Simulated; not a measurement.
The numbers below are computed, except where a source is named.
Problem. The mean radii <r> (bohr) of the occupied orbitals of an atom or ion are listed with their occupations. Code: a radial shooting solver on a logarithmic mesh with Libxc functionals. Model: scalar-relativistic Kohn-Sham, PBE, spin-unpolarised, spherical densities, point nucleus.

orbital  occ.      <r>
1s          2  0.01157
2s          2  0.04852
2p          6  0.04686
3s          2   0.1244
3p          6   0.1306
3d         10   0.1190
4s          2   0.2493
4p          6   0.2656
4d          2   0.2635

Name the element and its charge.

Solution. Z = 102, nobelium, charge +64: No64+ in [Kr] 4d2. The 1s radius gives Z: for a bare nucleus <r> = (2 gamma + 1)/(2Z) with gamma = sqrt(1 - (Z/c)^2), 0.01145 bohr for Z = 102, and screening makes it slightly larger (0.01157 here). The occupations add up to 38, and the charge is Z minus that.

The calculation behind this needed 0.11 s of wall time on one thread (processor not recorded).
